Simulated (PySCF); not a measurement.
C7H12N (doublet state).
Atom-mapped SMILES: `[CH2:1]=[CH:2][CH2:3][CH2:4][C:5](=[CH2:6])[CH:7][NH2:8]` (hydrogens: H9, H10 on C1; H11 on C2; H12, H13 on C3; H14, H15 on C4; H16, H17 on C6; H18 on C7; H19, H20 on N8)

Geometry (GFN2-xTB, Å), atoms numbered from 1 in this order:
```xyz
20
C7H12N angstrom
C      3.4865   -0.4736   -0.4467
C      2.3665   -0.9695    0.0442
C      1.0014   -0.4372   -0.2471
C      0.2918    0.0163    1.0388
C     -1.0954    0.5283    0.7330
C     -1.2687    1.8660    0.4956
C     -2.1045   -0.4268    0.6626
N     -3.4350   -0.1525    0.4280
H      3.4847    0.3679   -1.1203
H      4.4521   -0.8848   -0.2043
H      2.3970   -1.8143    0.7213
H      0.4008   -1.2203   -0.7200
H      1.0658    0.4042   -0.9392
H      0.2355   -0.8251    1.7324
H      0.8816    0.8045    1.5089
H     -0.4400    2.5462    0.5577
H     -2.2246    2.2968    0.2558
H     -1.8852   -1.4603    0.8811
H     -3.6246    0.7496    0.0196
H     -3.9909   -0.9046    0.0531
```

The hyperfine couplings belong to this conformer and change with its torsions.

Level of theory: UKS B3LYP, pcH-1 on C H N, non-relativistic, mean-field spin-orbit, GIAO in PySCF 2.14.0. Isolated species at its GFN2-xTB geometry (one conformer only). The geometry wasn't refined by DFT: couplings that depend on bond lengths, twists or pyramidal angles can differ widely from those at the functional's own minimum. The SCF solution wasn't tested for stability.

The Mulliken spin populations are largest on C6 (+0.60), C7 (+0.55), C5 (-0.20) and N8 (+0.13). The angles at C6 add up to 360.0°, so it is planar.

**Question.** Test a(H) = Q·ρ(C) for the protons on planar carbons with a spin population beyond ±0.08.

**Answer.** 
```json
{"H": "H16", "C": "C6", "ρ(C)": "+0.597", "a(H) (G)": "-12.77", "a/ρ (G)": "-21.4"}
{"H": "H17", "C": "C6", "ρ(C)": "+0.597", "a(H) (G)": "-11.96", "a/ρ (G)": "-20.0"}
{"H": "H18", "C": "C7", "ρ(C)": "+0.546", "a(H) (G)": "-13.27", "a/ρ (G)": "-24.3"}
```

A least-squares line through the origin gives Q = -21.8 G with Mulliken populations. In every row coupling and population have opposite signs.

Couplings in gauss use g_iso = 2.0027.

On Arm Neoverse V1, one thread, shared host with 32 logical CPUs at a one-minute load of 16, this took 97 s (with the writing of density and orbital grids) and 1.1 GiB of memory at its peak.
